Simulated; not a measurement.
Fractional charge and spin in the 7s shell of hassium: the spin-up occupation runs from 0 to 1 and the spin-down occupation from 0 to 1; the fullest corner is Hs, [Rn] 5f14 6d(up 3, down 3) 7s(up 1, down 1). Calculated with a radial shooting solver on a logarithmic mesh with Libxc functionals: scalar-relativistic Kohn-Sham, PBE, spin-polarised, spherical densities, point nucleus. Energy (eV) minus the two flat planes that join the four corners (they meet along the diagonal where the two added fractions sum to one electron); zero is where a piecewise linear energy would lie.

\begin{tabular}{lrrr}
down \ up & 0 & 0.5 & 1 \\ \hline
0 & 0.000 & -0.956 & 0.000 \\
0.5 & -0.956 & 0.181 & -0.869 \\
1 & 0.000 & -0.869 & 0.000 \\
\end{tabular}

Corners above the fullest one (they belong to Hs+ and the next ion): (up 1, down 0) 11.197 eV, (up 0, down 1) 11.197 eV, (up 0, down 0) 30.434 eV. With half an added electron in each spin the energy lies 0.181 eV from the planes, and with half an added electron in spin up alone -0.956 eV. The planes are only a guide here: the flat-plane condition holds for ground states with one frontier orbital, while this shell lies below other occupied shells, so the corners above the fullest one are inner-hole states and not the ground states of those ions.

Timing: 6 timed runs behind this took 0.44 to 0.46 s of wall time each (median 0.46 s), on one thread (processor not recorded).
